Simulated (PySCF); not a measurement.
Isomers of C4H9O2P, mass 120.034 u with the commonest isotopes. The calculation used CAM-B3LYP/def2-SVPD in PySCF (dipole) on a GFN2-xTB geometry, gas phase. One conformer each, none proved a minimum here; rigid rotors.

Question: Order these by rotational constant A, smallest first.
A. `[CH2:1]=[C:2]([CH3:3])[P@@:4]([CH3:5])(=[O:6])[OH:7]` with C1–C2–P4–C5 -129°, C2–P4–O7–H -115°
B. `[CH3:1][O:2]/[CH:3]=[P:4]\[CH2:5][O:6][CH3:7]` with C1–O2–C3–P4 180°, C3–P4–C5–O6 92°, P4–C5–O6–C7 69°
C. `[O:1]=[PH:2]1[CH2:3][CH2:4][O:5][CH2:6][CH2:7]1` with O1–P2–C3–C4 69°, P2–C3–C4–O5 63°, C3–C4–O5–C6 -70°, C4–O5–C6–C7 70°
D. `[CH2:1]=[CH:2][CH2:3][P@@:4]([CH3:5])(=[O:6])[OH:7]` with C1–C2–C3–P4 115°, C2–C3–P4–C5 -67°, C3–P4–O7–H -123°

Answer: A (2878 MHz), C (3397 MHz), D (3663 MHz), B (4014 MHz).

Question: Order these by dipole moment, largest first.
A. `[O:1]=[PH:2]1[CH2:3][CH2:4][O:5][CH2:6][CH2:7]1` with O1–P2–C3–C4 69°, P2–C3–C4–O5 63°, C3–C4–O5–C6 -70°, C4–O5–C6–C7 70°
B. `[CH3:1][O:2]/[CH:3]=[P:4]\[CH2:5][O:6][CH3:7]` with C1–O2–C3–P4 180°, C3–P4–C5–O6 92°, P4–C5–O6–C7 69°
C. `[CH2:1]=[CH:2][CH2:3][P@@:4]([CH3:5])(=[O:6])[OH:7]` with C1–C2–C3–P4 115°, C2–C3–P4–C5 -67°, C3–P4–O7–H -123°

Answer: A (3.14 D), C (2.81 D), B (1.99 D).

Question: Order these by rotational constant C, largest first.
A. `[O:1]=[PH:2]1[CH2:3][CH2:4][O:5][CH2:6][CH2:7]1` with O1–P2–C3–C4 69°, P2–C3–C4–O5 63°, C3–C4–O5–C6 -70°, C4–O5–C6–C7 70°
B. `[CH3:1][O:2]/[CH:3]=[P:4]\[CH2:5][O:6][CH3:7]` with C1–O2–C3–P4 180°, C3–P4–C5–O6 92°, P4–C5–O6–C7 69°
C. `[CH2:1]=[CH:2][CH2:3][P@@:4]([CH3:5])(=[O:6])[OH:7]` with C1–C2–C3–P4 115°, C2–C3–P4–C5 -67°, C3–P4–O7–H -123°
D. `[CH2:1]=[C:2]([CH3:3])[P@@:4]([CH3:5])(=[O:6])[OH:7]` with C1–C2–P4–C5 -129°, C2–P4–O7–H -115°

Answer: A (1668 MHz), D (1615 MHz), C (1384 MHz), B (985.6 MHz).

```
             SMILES  point group  Ia (u·Å²)  Ib (u·Å²)  Ic (u·Å²)      κ  μa (D)  μb (D)  μc (D)
  C=CC[P@@](C)(=O)O           C1     137.97     351.47     365.14  -0.95    1.18    1.51    2.05
      O=[PH]1CCOCC1           Cs     148.79     237.65     303.05  -0.47    1.37    0.00    2.83
         CO/C=P\COC           C1     125.91     436.12     512.78  -0.89    1.97    0.21    0.16
C=C(C)[P@@](C)(=O)O           C1     175.61     263.74     312.98  -0.52    1.89    2.49    0.19
```

Timing: 4 timed runs behind this (TDDFT CAM-B3LYP/def2-SVPD; inputs of 16 atoms) took 2.1 to 2.8 min of wall time each, on one thread (processor not recorded).
